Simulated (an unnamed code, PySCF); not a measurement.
silylmethoxysilane (CH8OSi2), SMILES C(O[SiH3])[SiH3]. Atoms are numbered in the order given.

```xyz
12

Si     1.6536     0.9610    -0.6076
C      0.7476    -0.6927    -0.3234
O     -0.6590    -0.5124    -0.4510
Si    -1.7179    -0.3893     0.8326
H      3.1273     0.7600    -0.4669
H      1.3502     1.4715    -1.9736
H      1.1927     1.9575     0.4011
H      1.0753    -1.4289    -1.0788
H      1.0270    -1.1207     0.6603
H     -1.4363     0.8210     1.6625
H     -3.0788    -0.2980     0.2466
H     -1.6077    -1.5909     1.7158
```
Charge 0, spin multiplicity 1.

The structure is a stationary point at B3LYP-D3(BJ)/def2-SVP. One conformer was computed; it need not be the lowest.

Two levels are set side by side: PBE-D3(BJ)/def2-SVP (unnamed code) and B3LYP-D3(BJ)/def2-SVP (unnamed code). Each level has its own optimised geometry; the coordinates shown are those of the second. Frequencies come from the Hessian of PySCF at each geometry. Differences are taken from unrounded values.

| quantity | B3LYP-D3(BJ) |
|---|---|
| mean bond length (Å) | 1.469 |
| bond Si1–C2 (Å) | 1.907 |
| bond C2–O3 (Å) | 1.424 |
| bond O3–Si4 (Å) | 1.668 |
| bond Si1–H5 (Å) | 1.494 |
| bond Si1–H6 (Å) | 1.490 |
| bond Si1–H7 (Å) | 1.491 |
| bond C2–H8 (Å) | 1.105 |
| bond C2–H9 (Å) | 1.109 |
| bond Si4–H10 (Å) | 1.494 |
| bond Si4–H11 (Å) | 1.484 |
| bond Si4–H12 (Å) | 1.495 |
| highest harmonic wavenumber (cm⁻¹) | 3054 |
| mean harmonic wavenumber (cm⁻¹) | 1196 |
| zero-point energy (kcal/mol) | 51.29 |

What does PBE-D3(BJ) give, and how far is it from B3LYP-D3(BJ)? (Estimate from the structure and the level; the computed values follow.)


```
quantity                            PBE-D3(BJ)  PBE-D3(BJ) minus B3LYP-D3(BJ)
----------------------------------  ----------  -----------------------------
mean bond length (Å)                     1.481                          0.011
bond Si1–C2 (Å)                          1.916                          0.009
bond C2–O3 (Å)                           1.428                          0.004
bond O3–Si4 (Å)                          1.684                          0.015
bond Si1–H5 (Å)                          1.507                          0.013
bond Si1–H6 (Å)                          1.502                          0.013
bond Si1–H7 (Å)                          1.504                          0.013
bond C2–H8 (Å)                           1.113                          0.009
bond C2–H9 (Å)                           1.118                          0.009
bond Si4–H10 (Å)                         1.508                          0.014
bond Si4–H11 (Å)                         1.497                          0.013
bond Si4–H12 (Å)                         1.509                          0.014
highest harmonic wavenumber (cm⁻¹)        2990                            -65
mean harmonic wavenumber (cm⁻¹)           1158                            -38
zero-point energy (kcal/mol)             49.67                          -1.62
```

GGA bonds tend to be longer and softer than those of functionals with exact exchange. Differences between two approximate levels are no errors against the true value.
